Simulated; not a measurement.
**Ligand exchange: BBrF2 + CBrF3 → BF3 + CBr2F2**

Species: BBrF2 `FB(F)Br`, singlet; CBrF3 (bromofluoroform) `FC(F)(F)Br`, singlet; BF3 `FB(F)F`, singlet; CBr2F2 (dibromodifluoromethane) `FC(F)(Br)Br`, singlet. The partners trade Br for F: B–Br and C–F bonds give way to B–F and C–Br.

Shapes, held fixed at every level: PBE0-D4/def2-TZVP. Programs: an electronic-structure code. The zero-point and thermal change to 298 K, harmonic and unscaled (PBE0-D4/def2-TZVP), is -0.4 kJ/mol.

**The experiment to reproduce.** Tabulated heats of formation (Active Thermochemical Tables, NIST-JANAF tables): BBrF2 -820.1 (JANAF); CBrF3 -652.2 (ATcT); BF3 -1135.6 (JANAF); CBr2F2 -384.5 (ATcT) kJ/mol, which give ΔH(298 K) = -47.9 kJ/mol.

```tsv
level	kind	ΔH (kJ/mol)	computed − measured	core time (all species)
r2SCAN-D4/def2-TZVPP	meta-GGA	-34.9	+13.0	46 s
B3LYP-D4/def2-TZVPP	global hybrid	-43.0	+4.9	39 s
r2SCAN0-D4/def2-TZVPP	global hybrid	-33.1	+14.8	51 s
wB97M-V/def2-TZVPP	range-separated hybrid	-35.3	+12.5	1.8 min
wB97X-V/def2-TZVPP	range-separated hybrid	-32.2	+15.7	68 s
MP2/def2-SVP	perturbation theory	-29.8	+18.1	–
MP2/def2-TZVPP	perturbation theory	-45.4	+2.5	–
CCSD(T)/def2-TZVPP	coupled cluster or CI	-40.0	+7.9	4.3 min
```

Nearest: MP2/def2-TZVPP (+2.5); farthest: MP2/def2-SVP (+18.1). 3 of 8 levels lie within 10 kJ/mol. The tabulated value of BBrF2 is in doubt (older tables, estimates, or at odds with other calculations) and kept here. Relativity is left out for Br. Outer-core shells of Br are correlated, in sets that cover them unevenly. Core time is wall time times threads, on shared x86 and Arm servers, and rough.

Cost: 32 timed runs behind this (inputs of 4 to 5 atoms) took 0.35 to 43 s of wall time each (median 3.1 s), on 4 threads of various Arm Neoverse and Intel Xeon processors. For example: CCSD(T)/def2-SVP single point (4 runs), 0.35 to 3.3 s each; PBE0-D4/def2-TZVP vibrational analysis (4 runs), 5.5 to 43 s each. The times give a sense of scale, and aren't a controlled comparison. The hosts were shared with other jobs. The program was a development build.
